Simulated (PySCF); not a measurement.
**How ionic is MNa along the halogens?**

PBE0 in PySCF with def2-SVPD on every atom (core potentials on I, At), for the lowest determinant that a PBE0 search found; no spin–orbit coupling. A negative dipole means M(+)Na(−).

```
 M  state (unpaired electrons)  Re (Å)  μ (D)
 F      singlet (closed shell)   1.940   8.27
Cl      singlet (closed shell)   2.380   9.06
 I      singlet (closed shell)   2.734   9.16
At      singlet (closed shell)   2.814   8.95
```

Q: Give the ionic character |μ|/(e·Re) of each, with 1 e·Å = 4.803 D, and the positive end.

A: NaF 89 % (Na positive), NaCl 79 % (Na positive), NaI 70 % (Na positive), NaAt 66 % (Na positive). Lone pairs and polarisation enter μ too, so this number is only a rough measure of charge transfer.

Spin–orbit coupling is left out, which matters for elements this heavy, above all for dissociation energies.
